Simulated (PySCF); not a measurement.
trans-Zr(NCMe)2F4, C₄H₆F₄N₂Zr (singlet state).
SMILES: `CC#[N]->[Zr]([F])([F])([F])([F])<-[N]#CC`

The closed-shell ground state was solved at several levels (PySCF, density fitting, gas phase). Geometry: PBE0-D3(BJ)/def2-SVP; no solvent, vibrations or thermal averaging. Atoms past krypton carry effective core potentials; spin–orbit coupling is left out.

```tsv
level	basis functions	total energy (Eh)	HOMO (eV)	LUMO (eV)	gap (eV)	dipole (D)
CAM-B3LYP/def2-SVPD	294	-711.5825	-10.99	0.28	11.27	0.59
KT2/pcSseg-1 (def2-TZVP on Zr)	240	-722.0251	-7.46	-1.80	5.66	0.58
```

Q: Estimate the row for PBE0/pcSseg-1 (def2-TZVP on Zr), a basis of 240 functions; the other rows only guide the guess.

A: Total energy -711.5485 Eh, HOMO -9.30 eV, LUMO -0.79 eV, gap 8.51 eV, dipole 0.59 D.

Q: Over all these levels, which gives the widest orbital gap and which the narrowest?

A: CAM-B3LYP/def2-SVPD (range-separated hybrid) has the widest, 11.27 eV, and KT2/pcSseg-1 (def2-TZVP on Zr) (GGA) the narrowest, 5.66 eV. Functional and basis both differ between the two, so the spread mixes both effects.

Q: How far do the dipole and the HOMO energy spread over the levels?

A: The dipole runs from 0.58 to 0.59 D (mean 0.59 D) and the HOMO from -10.99 to -7.46 eV.

Wall time of the runs with 17 atoms in the input: KT2/pcSseg-1 Zr:def2-TZVP NMR shielding, 1.7 min; PBE0/pcSseg-1 Zr:def2-TZVP NMR shielding, 1.9 min; TDDFT CAM-B3LYP/def2-SVPD, 3.5 min. They ran on one thread of Intel Xeon Platinum 8259CL. The times give a sense of scale, and aren't a controlled comparison. The hosts were shared with other jobs, which can slow a run.
